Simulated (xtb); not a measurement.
CH₃ClF₂OSi, SMILES OC[Si](F)(F)Cl. All values are semi-empirical tight-binding results from xtb (GFN2-xTB unless named), good for trends rather than for accurate numbers. The structure is a stationary point at GFN2-xTB. This is a generated structure with no PubChem entry under its InChIKey; it may be hypothetical. The values are those of a single conformer.

| Item | Result |
|---|---|
| orbital gap | 6.34 eV |
| dipole moment | 1.88 D |
| zero-point energy | 30.0 kcal/mol |
| G − E(el) at 298.15 K (modified RRHO) | 9.0 kcal/mol |
| static polarisability (D4 model) | 69.3 bohr³ |
| solvation energy, GFN2-xTB/ALPB(water) | -3.3 kcal/mol |
| solvation energy, GFN2-xTB/ALPB(chcl3) | -3.6 kcal/mol |
